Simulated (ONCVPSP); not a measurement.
# Gd (Z = 64): ONCV pseudisation with PBE, fully relativistic reference atom.

ONCVPSP 4.0.1 was run on this input:

```
# ATOM AND REFERENCE CONFIGURATION
# atsym  z   nc   nv     iexc    psfile
  Gd 64.00    9    5        4      upf
#
#   n    l    f
    1    0    2.00
    2    0    2.00
    2    1    6.00
    3    0    2.00
    3    1    6.00
    3    2   10.00
    4    0    2.00
    4    1    6.00
    4    2   10.00
    4    3    7.00
    5    0    2.00
    5    1    6.00
    5    2    1.00
    6    0    2.00
#
# PSEUDOPOTENTIAL AND OPTIMIZATION
# lmax
    3
#
#   l,   rc,      ep,       ncon, nbas, qcut
    0    2.15    0.00    4    7    4.70
    1    2.05    0.00    5    9    7.40
    2    0.75    0.00    4    7   11.70
    3    1.00    0.00    4    9   14.10
#
# LOCAL POTENTIAL
# lloc, lpopt,  rc(5),   dvloc0
    4    5    0.50   -1.00
#
# VANDERBILT-KLEINMAN-BYLANDER PROJECTORs
# l, nproj, debl
    0    2    3.00
    1    2    3.60
    2    2    1.70
    3    3    1.30
#
# MODEL CORE CHARGE
# icmod, fcfact, rcfact
    0    0.00    0.00
#
# LOG DERIVATIVE ANALYSIS
# epsh1, epsh2, depsh
   -3.00    5.00    0.02
#
# OUTPUT GRID
# rlmax, drl
    6.00    0.01
#
# TEST CONFIGURATIONS
# ncnf
    4
# nvcnf
#   n    l    f
    5
    4    3    7.00
    5    0    2.00
    5    1    6.00
    5    2    1.00
    6    0    1.00
#
    5
    4    3    7.00
    5    0    2.00
    5    1    6.00
    5    2    1.00
    6    0    0.00
#
    5
    4    3    7.00
    5    0    2.00
    5    1    6.00
    5    2    0.00
    6    0    0.00
#
    5
    4    3    7.00
    5    0    1.00
    5    1    6.00
    5    2    1.00
    6    0    2.00
#
```

Command:

```bash
oncvpspr.x < Gd.dat > Gd.out
```

The program printed (shortened: citation, most of the input echo, consistency checks and plot data are left out):

```
[... start of the log left out ...]
  Orthonormal projector coefficients  3.5173E+01  1.3420E+00

B matrix Hermiticity error, ll=  1  kap= -2
   1   2   -4.1565D-04

  Orthonormal projector coefficients  2.0256E+01  1.3358E+00

B matrix Hermiticity error, ll=  1  kap=  1
   1   2   -4.6401D-04

  Orthonormal projector coefficients  2.2265E+01  1.3883E+00

B matrix Hermiticity error, ll=  2  kap= -3
   1   2    8.7445D-05

  Orthonormal projector coefficients -5.3221E+02  2.5558E+01

B matrix Hermiticity error, ll=  2  kap=  2
   1   2    9.0908D-05

  Orthonormal projector coefficients -3.6540E+02  2.6005E+01

B matrix Hermiticity error, ll=  3  kap= -4
   1   2    2.6116D-04
   1   3   -4.9731D-04
   2   3    8.4344D-05

  Orthonormal projector coefficients  8.7327E+02 -1.7848E+01 -1.3104E+01

B matrix Hermiticity error, ll=  3  kap=  3
   1   2    2.6631D-04
   1   3   -5.0513D-04
   2   3    8.3417D-05

  Orthonormal projector coefficients  9.4285E+02 -1.7718E+01 -1.3160E+01
oncvpsp_r: lschvkbb convergence ERROR, n= 3  l= 2
```

The run stopped because the bound-state solver with the separable projectors failed.

The run took about 5.9 s on one core of a shared server CPU.
